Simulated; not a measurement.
Q: Name a neutral molecule of C, N, Si and H with size of the dipole moment (B3LYP/def2-TZVPP) between 1.85 and 2.15 D and HOMO–LUMO gap (B3LYP/def2-TZVPP) between 5.00 and 5.30 eV (PBE0-D4/def2-TZVP geometry).

A: `[SiH3]/C=C1C=N\1` (1.96 D, 5.03 eV); `C=C[SiH]1CN1` (1.89 D, 5.21 eV); `C1=N[SiH2]C[SiH2]1` (1.86 D, 5.15 eV); `C/C([SiH3])=N\[SiH3]` (1.89 D, 5.03 eV). Other molecules can fit too; these were computed, each in one conformer that needn't be the lowest.

B3LYP here is the variant with VWN-RPA as its local correlation; programs differ in this.

Wall-clock time of a run on species here: PBE0-D4/def2-TZVP vibrational analysis, 3.7 min. It ran on 2 threads of Arm Neoverse V1. Shared host; development build.
